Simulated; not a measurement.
Input (RPA@PBE/def2-QZVPP):
A basis named .json is the Basis Set Exchange file of that set.

Input:
```yaml
crystal:
  periodic: [false, false, false]
  atoms:
    - {symbol: Sn, position_ang: [0.00434563, -0.00040758, 0.04862414]}
    - {symbol: H, position_ang: [-0.12919566, -1.28652501, -1.22463579]}
    - {symbol: H, position_ang: [-0.08808596, 1.30690401, -1.20657105]}
basis:
  gaussian:
    orbitals: def2-QZVPP.json
hamiltonian:
  xc: pbe
total_charge: -1
magnetization: {spin_polarized: true, initial_magnetization: 1}
correlation: {method: rpa, electrons: outside_noble_gas}
```

End of the output:

```
integrals: 0.14 GiB planned
870 factors; integrals over basis functions are off by at most 7.0e-4 eV
mean field: 0.46 GiB planned
mean field evaluation 1: about -5863.1023 eV, gradient 1.4e1 eV
mean field evaluation 2: about -5863.1005 eV, gradient 1.4e1 eV
mean field evaluation 4: about -5863.8507 eV, gradient 2.6e0 eV
mean field evaluation 8: about -5863.8808 eV, gradient 6.7e-2 eV
mean field evaluation 16: about -5863.8808 eV, gradient 6.7e-6 eV
mean field -5863.88082788 eV, -215.4936457434 hartree, gradient 6.0e-6 eV, S^2 0.753230; 0 other end points of the search recorded, 0 dependent functions left out
9 core orbitals not correlated
reference -5836.39468528 eV, -214.4835486337 hartree; 4, 3 occupied and 129, 130 virtual orbitals, 870 factors
Total energy: -5843.22426999 eV, -214.7345312425 hartree
```
